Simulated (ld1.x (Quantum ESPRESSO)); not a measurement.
**thorium (Th): TM pseudisation with LDA (PZ), scalar-relativistic reference atom.**

The input file (ld1.x (Quantum ESPRESSO) 7.5):

```
&input
   title='Th', zed=90., rel=1, dft='PZ', iswitch=3,
   config='[Rn] 5f0 6d2 7s2 7p0',
   nld=4, rlderiv=4.30, eminld=-5.0, emaxld=5.0, deld=0.02
 /
 &inputp
   pseudotype=2, tm=.true., lloc=-1, rcloc=2.60,
   nlcc=.false.,
   file_pseudopw='Th.UPF', file_wfcaegen='ae.wfc', file_wfcncgen='nc.wfc', file_beta='beta', file_chi='chi'
 /
4
6S  1  0   2.00   0.00  1.85  1.85  0.0
6P  2  1   6.00   0.00  3.00  3.00  0.0
6D  3  2   2.00   0.00  3.95  3.95  0.0
5F  4  3   0.00   0.00  2.10  2.10  0.0
 &test
   configts(1)='5f0 6s2 6p6 6d2 7s2 7p0'
 /
```

Command:

```bash
ld1.x < Th.in > Th.out
```

Resulting log (shortened: banner, matrices, multipoles, cross overlaps and the repeated all-electron block are left out):

```
Program LD1 v.7.5
     --------------------------- All-electron run ----------------------------

     Th
     scalar relativistic calculation

     atomic number is 90.00
     dft =PZ   lsd =0 sic =0 latt =0  beta=0.20 tr2=1.0E-14
     Exchange-correlation= PZ
                           (   1   1   0   0   0   0   0)
     mesh =1289 r(mesh) =  99.50325 a.u. xmin = -7.00 dx = 0.01250
     1 Ry =  13.60569312 eV, c = 137.03599908

     n l     nl                  e(Ry)          e(Ha)          e(eV)
     1 0     1S 1( 2.00)     -8083.4838     -4041.7419   -109981.4004
     2 0     2S 1( 2.00)     -1499.0404      -749.5202    -20395.4837
     2 1     2P 1( 6.00)     -1254.3374      -627.1687    -17066.1291
     3 0     3S 1( 2.00)      -375.6835      -187.8417     -5111.4342
     3 1     3P 1( 6.00)      -307.4057      -153.7029     -4182.4677
     4 0     4S 1( 2.00)       -94.3935       -47.1968     -1284.2896
     4 1     4P 1( 6.00)       -72.0769       -36.0384      -980.6559
     3 2     3D 1(10.00)      -246.2382      -123.1191     -3350.2412
     5 0     5S 1( 2.00)       -20.8263       -10.4131      -283.3560
     5 1     5P 1( 6.00)       -14.0045        -7.0023      -190.5413
     4 2     4D 1(10.00)       -48.9803       -24.4902      -666.4114
     6 0     6S 1( 2.00)        -3.3929        -1.6965       -46.1630
     5 2     5D 1(10.00)        -6.6857        -3.3429       -90.9639
     4 3     4F 1(14.00)       -24.2343       -12.1171      -329.7244
     6 1     6P 1( 6.00)        -1.7254        -0.8627       -23.4759
     5 3     5F 1( 0.00)        -0.2931        -0.1465        -3.9874
     6 2     6D 1( 2.00)        -0.2360        -0.1180        -3.2114
     7 0     7S 1( 2.00)        -0.3361        -0.1681        -4.5732
     7 1     7P 1( 0.00)        -0.0983        -0.0491        -1.3369

     final scf error:  5.3E-15 reached in  32 iterations

     Etot =  -52868.530616 Ry,  -26434.265308 Ha, -719313.003428 eV

     Ekin =   61681.628240 Ry,   30840.814120 Ha,  839221.305158 eV
     Encl = -133416.667677 Ry,  -66708.333838 Ha,-1815226.237905 eV
     Eh   =   19746.917358 Ry,    9873.458679 Ha,  268670.497695 eV
     Exc  =    -880.408537 Ry,    -440.204268 Ha,  -11978.568376 eV

     normalization and overlap integrals

     s(1S/1S) =  1.000000  <r> =   0.0141  <r2> =    0.0003  r(max) =   0.0084
     s(2S/2S) =  1.000000  <r> =   0.0592  <r2> =    0.0042  r(max) =   0.0498
     s(2P/2P) =  1.000000  <r> =   0.0549  <r2> =    0.0037  r(max) =   0.0423
     s(3S/3S) =  1.000000  <r> =   0.1528  <r2> =    0.0267  r(max) =   0.1405
     s(3P/3P) =  1.000000  <r> =   0.1566  <r2> =    0.0285  r(max) =   0.1441
     s(4S/4S) =  1.000000  <r> =   0.3318  <r2> =    0.1242  r(max) =   0.3167
     s(4P/4P) =  1.000000  <r> =   0.3567  <r2> =    0.1445  r(max) =   0.3371
     s(3D/3D) =  1.000000  <r> =   0.1422  <r2> =    0.0236  r(max) =   0.1165
     s(5S/5S) =  1.000000  <r> =   0.6968  <r2> =    0.5425  r(max) =   0.6621
     s(5P/5P) =  1.000000  <r> =   0.7848  <r2> =    0.6911  r(max) =   0.7318
     s(4D/4D) =  1.000000  <r> =   0.3709  <r2> =    0.1583  r(max) =   0.3371
     s(6S/6S) =  1.000000  <r> =   1.5311  <r2> =    2.6170  r(max) =   1.4017
     s(5D/5D) =  1.000000  <r> =   0.9291  <r2> =    0.9804  r(max) =   0.8396
     s(4F/4F) =  1.000000  <r> =   0.3703  <r2> =    0.1610  r(max) =   0.2975
     s(6P/6P) =  1.000000  <r> =   1.8761  <r2> =    3.9585  r(max) =   1.6698
     s(5F/5F) =  1.000000  <r> =   1.5980  <r2> =    3.2040  r(max) =   1.1476
     s(6D/6D) =  1.000000  <r> =   3.1448  <r2> =   11.6752  r(max) =   2.4295
     s(7S/7S) =  1.000000  <r> =   4.0393  <r2> =   18.3962  r(max) =   3.4910
     s(7P/7P) =  1.000000  <r> =   5.8437  <r2> =   38.9934  r(max) =   4.8924

     ------------------------ End of All-electron run ------------------------

     --------------------- Generating NC pseudopotential ---------------------

      Generating local potential from pseudized AE potential:
      Matching radius rcloc =   2.6000

      Local pseudo, rcloc= 2.586 Estimated cut-off energy=     3.75 Ry

      Wfc   6S  rcut= 1.869  Using Troullier-Martins method

      Wfc   6P  rcut= 3.005  Using Troullier-Martins method

      Wfc   6D  rcut= 3.956  Using Troullier-Martins method

      Wfc   5F  rcut= 2.117  Using Troullier-Martins method

     ------------------- End of pseudopotential generation -------------------

     Computing logarithmic derivative in   4.29074
     Computing logarithmic derivative in   4.29074
     Computing the partial wave expansion
     R is outside the sphere for l=    0 j= 0.00
     R is outside the sphere for l=    1 j= 0.00
     R is outside the sphere for l=    2 j= 0.00
     R is outside the sphere for l=    3 j= 0.00

     ---------------------- Testing the pseudopotential ----------------------

     Th
     scalar relativistic calculation

     atomic number is 90.00   valence charge is 12.00
     dft =PZ   lsd =0 sic =0 latt =0  beta=0.20 tr2=1.0E-14
     mesh =1289 r(mesh) =  99.50325 xmin = -7.00 dx = 0.01250

     n l     nl             e AE (Ry)        e PS (Ry)    De AE-PS (Ry)
     4 3     5F   1( 0.00)       -0.29307       -0.29307       -0.00000
     1 0     6S   1( 2.00)       -3.39292       -3.39293        0.00001
     2 1     6P   1( 6.00)       -1.72545       -1.72545        0.00000
     3 2     6D   1( 2.00)       -0.23603       -0.23603        0.00000
     2 0     7S   1( 2.00)       -0.33612       -0.31294       -0.02318  !
     3 1     7P   1( 0.00)       -0.09826       -0.10082        0.00256

     eps = 4.8E-15  iter = 15

     Etot =  -52868.530616 Ry,  -26434.265308 Ha, -719313.003428 eV
     Etotps =   -71.610215 Ry,     -35.805108 Ha,    -974.306612 eV

     Ekin =      15.912216 Ry,       7.956108 Ha,     216.496730 eV
     Encl =    -138.893988 Ry,     -69.446994 Ha,   -1889.748980 eV
     Ehrt =      55.993576 Ry,      27.996788 Ha,     761.831415 eV
     Ecxc =      -8.552014 Ry,      -4.276007 Ha,    -116.356075 eV
     Epseu=       3.929994 Ry,       1.964997 Ha,      53.470299 eV

     ---------------------- End of pseudopotential test ----------------------
```

Generation and configuration tests took about 4.1 s on one core of a shared server CPU.
